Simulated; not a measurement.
Molecule: N-dimethoxyboranyl-N-methylmethanamine, C$_{4}$H$_{12}$BNO$_{2}$, charge 0, multiplicity 1. 
Structure (B3LYP-D3(BJ)/def2-TZVP minimum search):
SMILES: COB(OC)N(C)C
```xyz
20

C      1.9816    -1.7798     0.5159
O      0.6334    -1.3562     0.6316
B      0.1889    -0.2290    -0.0219
O      1.0610     0.3669    -0.9089
C      1.0989     1.7419    -1.2318
N     -1.1255     0.2246     0.2675
C     -1.9152     1.0788    -0.5942
C     -1.8846    -0.3184     1.3789
H      2.6774    -0.9791     0.7774
H      2.1212    -2.6142     1.2026
H      2.2063    -2.1111    -0.5003
H      2.1450     2.0500    -1.2760
H      0.6464     1.9272    -2.2095
H      0.5856     2.3507    -0.4839
H     -1.3803     1.3200    -1.5079
H     -2.8446     0.5729    -0.8827
H     -2.1949     2.0164    -0.0979
H     -2.7202    -0.9371     1.0284
H     -1.2428    -0.9323     2.0041
H     -2.3047     0.4896     1.9890
```
Charge 0, spin multiplicity 1.

Dipole moments at this geometry, in debye (magnitudes).

```json
[
 {"level": "SVWN5/def2-TZVPD", "program": "unnamed code", "dipole (D)": "1.38"},
 {"level": "PBE/def2-TZVPD", "program": "unnamed code", "dipole (D)": "1.32"},
 {"level": "BLYP/def2-TZVPD", "program": "unnamed code", "dipole (D)": "1.34"},
 {"level": "r2SCAN/def2-TZVPD", "program": "unnamed code", "dipole (D)": "1.35"},
 {"level": "B3LYP/def2-TZVPD", "program": "unnamed code", "dipole (D)": "1.40"},
 {"level": "PBE0/def2-TZVPD", "program": "unnamed code", "dipole (D)": "1.39"},
 {"level": "LC-wPBE/def2-TZVPD", "program": "unnamed code", "dipole (D)": "1.46"},
 {"level": "wB97M-V/def2-TZVPD", "program": "unnamed code", "dipole (D)": "1.40"},
 {"level": "CCSD(T)/aug-cc-pVDZ", "program": "unnamed code", "dipole (D)": "1.42"}
]
```
